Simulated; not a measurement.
[RuCp2]+ (C₁₀H₁₀Ru⁺) was relaxed with r2SCAN-D4 (def2-SVP) in these states: charge +1 doublet, charge +1 quartet. The geometries follow in no particular order.

In the def2 sets Ru takes a core potential; there is no spin–orbit coupling.

A:

Cartesian coordinates in Å:
```
Ru 0.000 0.000 0.000
C 0.171 -2.227 -0.091
C -1.218 -1.911 -0.009
C -1.435 -1.213 1.215
C -0.179 -1.092 1.900
C 0.821 -1.724 1.086
H 0.654 -2.751 -0.918
H -1.976 -2.148 -0.757
H -2.394 -0.822 1.562
H -0.018 -0.637 2.877
H 1.877 -1.835 1.337
C 1.254 1.886 -0.021
C -0.126 2.219 0.123
C -0.830 1.745 -1.037
C 0.129 1.113 -1.899
C 1.412 1.206 -1.265
H 2.046 2.100 0.699
H -0.568 2.741 0.974
H -1.892 1.875 -1.246
H -0.076 0.672 -2.875
H 2.349 0.804 -1.653
```

B:

```xyz
21

Ru    0.385    0.526   -0.020
C     1.173   -1.362    1.082
C     2.300   -0.560    0.687
C     2.317   -0.498   -0.728
C     1.192   -1.252   -1.216
C     0.551   -1.871   -0.096
H     0.903   -1.607    2.110
H     3.000   -0.068    1.365
H     3.034    0.051   -1.342
H     0.950   -1.412   -2.268
H    -0.314   -2.534   -0.134
C    -2.020    0.178   -0.633
C    -1.373    1.382   -1.105
C    -1.017    2.168    0.043
C    -1.290    1.368    1.205
C    -1.973    0.171    0.767
H    -2.420   -0.613   -1.270
H    -1.306    1.700   -2.146
H    -0.617    3.184    0.034
H    -1.150    1.675    2.243
H    -2.326   -0.628    1.421
```

Q: Judge from the bond lengths which geometry belongs to which state (an estimate).

A: A is the charge +1 doublet (Ru1–C16 2.246 Å, Ru1–C12 2.265 Å, Ru1–C6 2.197 Å); B is the charge +1 quartet (Ru1–C16 2.511 Å, Ru1–C12 2.507 Å, Ru1–C6 2.404 Å).

At PBE0-D4/def2-TZVP a doublet lies 1.96 eV below the charge +1 quartet.

Time and hardware: of two timed runs behind this (r2SCAN-D4/def2-SVP relaxation; inputs of 21 atoms), the shorter needed 2.5 min of wall time and the longer 2.9 min, on 4 threads of Intel Xeon at 2.6 GHz. Launch command: `dft run in.yaml --threads 4 --pin off --events-out ev --progress --plain --max-ram 6963MiB`. The hosts were shared, and the program was a development build.
